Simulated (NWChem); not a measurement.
```tsv
	SMILES	formula	geometry optimised at
A	O=C([SiH3])[SiH3]	CH6OSi2	B3LYP/6-31G* (spherical d)
B	CO[Si][SiH3]	CH6OSi2, singlet	B3LYP/6-31G* (spherical d)
C	[Tl][I]	TlI	PBE0/def2-SVP
D	C1O[SiH2][SiH2]1	CH6OSi2	B3LYP/6-31G* (spherical d)
```

**Question.** Rank by dipole moment, lowest first, as NWChem gives it at PBE0/def2-SVP; def2 core potentials past Kr. Flexible species stand in one conformer each, which need not be the lowest.

**Answer.** D (1.49 D), A (1.80 D), B (2.11 D), C (4.62 D)
